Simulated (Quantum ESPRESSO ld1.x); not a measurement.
Species: Md XI. Configuration: [Rn] 5f5.

Calculated with ld1.x of Quantum ESPRESSO 7.5: Dirac Kohn-Sham, relativistic LDA (MacDonald-Vosko exchange, VWN5 correlation), spin-unpolarised, spherical densities, point nucleus; open shells fill j = l - 1/2 first.

Energy parts (eV):
total: -971866
kinetic: 1263932
electron-nucleus: -2564185
Hartree: 340596
exchange-correlation: -12209

Orbitals (lengths in bohr, moments of r in powers of bohr; r(90%) holds 90 % of the orbital's charge):
| orbital | occ. | eigenvalue (eV) | r(90%) | <r^2> |
|---|---|---|---|---|
| 1s1/2 | 2 | -145197.675 | 0.0222 | 0.0001999 |
| 2s1/2 | 2 | -28300.530 | 0.0779 | 0.002898 |
| 2p1/2 | 2 | -27355.707 | 0.0669 | 0.001955 |
| 2p3/2 | 4 | -21294.853 | 0.0822 | 0.003109 |
| 3s1/2 | 2 | -7495.824 | 0.189 | 0.01884 |
| 3p1/2 | 2 | -7071.515 | 0.181 | 0.01677 |
| 3p3/2 | 4 | -5638.526 | 0.210 | 0.02277 |
| 3d3/2 | 4 | -5002.327 | 0.186 | 0.01685 |
| 3d5/2 | 6 | -4727.849 | 0.194 | 0.01842 |
| 4s1/2 | 2 | -2146.045 | 0.394 | 0.08563 |
| 4p1/2 | 2 | -1950.622 | 0.395 | 0.08445 |
| 4p3/2 | 4 | -1558.629 | 0.449 | 0.1099 |
| 4d3/2 | 4 | -1258.660 | 0.449 | 0.1065 |
| 4d5/2 | 6 | -1189.136 | 0.465 | 0.1141 |
| 4f5/2 | 6 | -792.149 | 0.455 | 0.1022 |
| 4f7/2 | 8 | -772.585 | 0.462 | 0.1057 |
| 5s1/2 | 2 | -637.135 | 0.780 | 0.3433 |
| 5p1/2 | 2 | -555.672 | 0.807 | 0.3639 |
| 5p3/2 | 4 | -450.277 | 0.916 | 0.4688 |
| 5d3/2 | 4 | -331.763 | 1.00 | 0.5462 |
| 5d5/2 | 6 | -315.505 | 1.04 | 0.5842 |
| 6s1/2 | 2 | -220.847 | 1.55 | 1.365 |
| 6p1/2 | 2 | -191.780 | 1.65 | 1.547 |
| 5f5/2 | 5 | -178.440 | 1.29 | 0.8508 |
| 5f7/2 | 0 | -175.284 | 1.31 | 0.8784 |
| 6p3/2 | 4 | -166.243 | 1.86 | 1.959 |

The highest occupied level is 6p3/2 at -166.24 eV. The configuration is held as typed, so some empty levels lie below it. For comparison, the ionisation energy in NIST's Atomic Spectra Database is 187 eV (theoretical). In exact Kohn-Sham theory the highest level is minus the ionisation energy, but local and semilocal functionals leave it too shallow, through self-interaction and a potential that decays too fast; potentials with the right tail come closer. Summed over all electrons, <r^2> = 30.61 bohr^2, which gives a Langevin (diamagnetic) susceptibility term of -24.2 x 10^-6 cm^3/mol.

Beside tabulated values, note that spin-unpolarised runs miss the spin-polarisation part of the exchange energy of open shells.

Time and hardware: the calculation behind this took 0.99 s on one thread of Intel Xeon at 2.6 GHz. The host was shared with other jobs, which can slow a run.
